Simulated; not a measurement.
Fm3+, configuration [Rn] 5f11 (the NIST ground configuration). All-electron calculation, scalar-relativistic Kohn-Sham, BLYP, spin-unpolarised, spherical densities, finite nucleus; Fermi nuclear charge, rms radius 5.89 fm (estimated from 0.836 A^(1/3) + 0.57 fm). Program: a radial shooting solver on a logarithmic mesh with Libxc functionals. Some entries of the table are withheld. Estimate them.

| orbital | occ. | eigenvalue (eV) | <r> (bohr) | r(max) (bohr) |
|---|---|---|---|---|
| 1s | 2 | -142601.0 | 0.01200 | 0.006920 |
| 2s | 2 | -27581.35 | 0.05032 | 0.04225 |
| 2p | 6 | -22179.48 | 0.04811 | (1) |
| 3s | 2 | (2) | 0.1301 | 0.1203 |
| 3p | 6 | -5695.230 | (3) | 0.1253 |
| 3d | 10 | -4578.130 | 0.1246 | 0.1029 |
| 4s | 2 | -1932.505 | 0.2794 | 0.2669 |
| 4p | 6 | -1453.503 | 0.3047 | 0.2895 |
| 4d | 10 | -1027.956 | 0.3149 | 0.2919 |
| 4f | 14 | -597.5556 | 0.3047 | 0.2496 |
| 5s | 2 | -466.8491 | (4) | 0.5429 |
| 5p | 6 | -313.0301 | (5) | 0.6081 |
| 5d | 10 | -167.1836 | 0.7417 | 0.6775 |
| 6s | 2 | -89.0774 | 1.238 | 1.135 |
| 6p | 6 | -52.9119 | 1.552 | 1.377 |
| 5f | 11 | -34.6470 | 1.062 | 0.8195 |

Answer. 
(1) 2p r(max) (bohr): 0.03707
(2) 3s eigenvalue (eV): -7166.684
(3) 3p <r> (bohr): 0.1364
(4) 5s <r> (bohr): 0.5666
(5) 5p <r> (bohr): 0.6427

The calculation behind this took 0.17 s (wall time) on one thread (processor not recorded).
